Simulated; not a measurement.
Two members of one family (Series GeHMe2X), computed with an electronic-structure code in the gas phase. The two geometries come from different levels. Binding counts from free atoms in the multiplicity of their measured ground term, without zero-point energy. A dash marks a value that wasn't run or was left out as unsound. The structures are stationary points that may keep the symmetry of their start.

First: GeHMe2(NHEt) (singlet, charge 0, r2SCAN-D4/def2-SVP geometry).

```xyz
19

Ge   -1.0859    0.5317   -0.1221
H    -0.9994    1.9920    0.3698
C    -1.1222    0.5205   -2.0846
H    -1.1878   -0.5114   -2.4644
H    -0.2121    0.9835   -2.4950
H    -1.9912    1.0838   -2.4605
C    -2.6442   -0.3897    0.5967
H    -3.5729    0.1133    0.2866
H    -2.6060   -0.4086    1.6967
H    -2.6824   -1.4283    0.2309
N     0.3925   -0.3183    0.5838
C     1.7318    0.1262    0.2325
C     2.7719   -0.4024    1.2112
H     0.3219   -1.3358    0.5745
H     2.0360   -0.1515   -0.8033
H     1.7411    1.2321    0.2567
H     2.5294   -0.0872    2.2375
H     3.7831   -0.0435    0.9571
H     2.7965   -1.5062    1.1959
```

| level | HOMO (eV) | LUMO (eV) | gap (eV) | vertical IE (eV) | binding per atom (eV) |
| --- | --- | --- | --- | --- | --- |
| PBE-D4/def2-SVP | -4.76 | 0.69 | 5.45 | – | 3.87 |
| PBE-D4/def2-TZVP | -4.97 | 0.16 | 5.12 | 8.05 | 3.85 |
| r2SCAN-D4/def2-TZVP | -5.23 | 0.81 | 6.04 | – | 3.79 |
| B3LYP-D4/6-31G | -5.66 | 1.54 | 7.20 | – | 3.75 |
| PBE0-D4/def2-TZVP | -6.32 | 0.95 | 7.27 | 8.21 | 3.80 |

Second: GeHMe2(OiPr) (singlet, charge 0, PBE0-D4/def2-SVP geometry).

Cartesian coordinates in Å:
```
Ge 1.058 0.655 -0.650
H 0.910 2.049 0.011
C 2.896 0.030 -0.657
H 3.526 0.669 -1.293
H 2.933 -0.998 -1.046
H 3.304 0.031 0.363
C 0.297 0.634 -2.442
H 0.880 1.278 -3.117
H -0.745 0.985 -2.437
H 0.315 -0.394 -2.835
O 0.181 -0.518 0.382
C -0.877 -0.149 1.236
C -1.112 -1.309 2.187
C -2.130 0.212 0.452
H -0.581 0.736 1.838
H -1.414 -2.204 1.620
H -1.899 -1.074 2.918
H -0.186 -1.548 2.729
H -1.958 1.089 -0.193
H -2.431 -0.630 -0.189
H -2.966 0.456 1.125
```

Problem. Estimate the same table for the second.

Solution. 
```
              level  HOMO (eV)  LUMO (eV)  gap (eV)  vertical IE (eV)  binding per atom (eV)
    PBE-D4/def2-SVP      -5.62       0.63      6.25                 –                   4.00
   PBE-D4/def2-TZVP      -5.79       0.30      6.09              8.72                   3.98
r2SCAN-D4/def2-TZVP      -6.09       0.73      6.83                 –                   3.93
     B3LYP-D4/6-31G      -6.70       1.32      8.01                 –                   3.87
  PBE0-D4/def2-TZVP      -7.28       1.13      8.41              9.07                   3.93
```

Run times: 22 timed runs behind this (inputs of 19 to 21 atoms) took 1.7 to 39 s of wall time each (median 14 s), on 2 to 4 threads of AMD EPYC 7R13 or Intel Xeon at 2.7 GHz, plus one NVIDIA H100 GPU for 11 of the runs. Among them: B3LYP-D4/6-31G single point (2 runs, 19 to 21 atoms), 2.1 to 11 s each on 2 to 4 threads, plus one NVIDIA H100 GPU for one of the runs; PBE-D4/def2-TZVP single point (6 runs, 19 to 21 atoms), 3.9 to 16 s each on 2 to 4 threads, plus one NVIDIA H100 GPU for 3 of the runs; PBE0-D4/def2-TZVP single point (6 runs, 19 to 21 atoms), 7.5 to 21 s each on 2 to 4 threads, plus one NVIDIA H100 GPU for 3 of the runs; PBE0-D4/def2-SVP relaxation (21 atoms), 39 s on one NVIDIA H100 GPU, with 2 threads. This isn't a like-for-like benchmark. The hosts and some GPUs were shared, so the times are rough. The program was a development build.
